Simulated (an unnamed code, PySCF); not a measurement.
Energy difference 3 R1 → 4 P1, each structure at its B3LYP-D3(BJ)/def2-TZVP stationary point, reached from a drawn start (curvature not checked).
P1: C3H6 (SMILES C1CC1), charge 0, multiplicity 1.
R1: C4H8 (SMILES C1CCC1), charge 0, multiplicity 1.

P less R. No zero-point or thermal terms.

Correlated levels freeze the cores.

Codes used: unnamed code; PySCF for the D3/D4 terms. All values are computed, each at the level named.

One of these levels gives 41.60 kcal/mol for the reaction energy. Which?
A. SCS-MP2/cc-pVDZ
B. HF/cc-pVTZ
C. PBE-D4/def2-TZVPP
D. revPBE/def2-TZVPP

A, SCS-MP2/cc-pVDZ. The others give 28.82 (HF/cc-pVTZ), 32.49 (PBE-D4/def2-TZVPP), 24.67 (revPBE/def2-TZVPP)
